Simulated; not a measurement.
Results of a calculation; reference values are marked as such.
In+, configuration [Kr] 4d10 5s1 4f1 (not the ground configuration).

Code: a radial shooting solver on a logarithmic mesh with Libxc functionals. Model: scalar-relativistic Kohn-Sham, BLYP, spin-polarised, spherical densities, finite nucleus; open shells are filled with parallel spins first (spin-orbit coupling, left out, can overturn this in heavy ions); Fermi nuclear charge, rms radius 4.6156 fm.

Energy parts (eV):
total: -160039.353
kinetic: 166809.286
electron-nucleus: -386267.664
Hartree: 63765.266
exchange-correlation: -4346.241

Orbitals (lengths in bohr, moments of r in powers of bohr; <r^-3> diverges for s and p1/2; r(90%) holds 90 % of the orbital's charge):
orbital  occ.  eigenvalue (eV)  r(90%)      <r>    <r^-3>
1s up       1        -27771.74  0.0534  0.02971         -
1s down     1        -27771.70  0.0534  0.02971         -
2s up       1        -4170.460   0.199   0.1285         -
2s down     1        -4170.446   0.199   0.1285         -
2p up       3        -3745.183   0.183   0.1122      4375
2p down     3        -3745.166   0.183   0.1122      4375
3s up       1        -802.7037   0.513   0.3487         -
3s down     1        -802.6711   0.513   0.3487         -
3p up       3        -663.4413   0.522   0.3472     800.7
3p down     3        -663.4083   0.522   0.3472     800.7
3d up       5        -447.0759   0.512   0.3244     110.0
3d down     5        -447.0475   0.512   0.3244     110.0
4s up       1        -133.8808    1.23   0.8477         -
4s down     1        -133.8163    1.23   0.8474         -
4p up       3         -92.3590    1.36   0.9215     140.5
4p down     3         -92.2738    1.36   0.9205     140.7
4d up       5         -32.7990    1.84    1.171     12.47
4d down     5         -32.5654    1.82    1.164     12.59
5s up       1         -20.5816    3.41    2.344         -
5s down     0         -19.8194    3.45    2.363         -
4f up       1          -2.4330    12.2    8.397  0.005132

The highest occupied level is 4f up at -2.433 eV. The configuration is held as typed, so some empty levels lie below it. Spin moment in Bohr magnetons: 2.

The run behind this took 0.32 s (wall time) on one thread (processor not recorded).
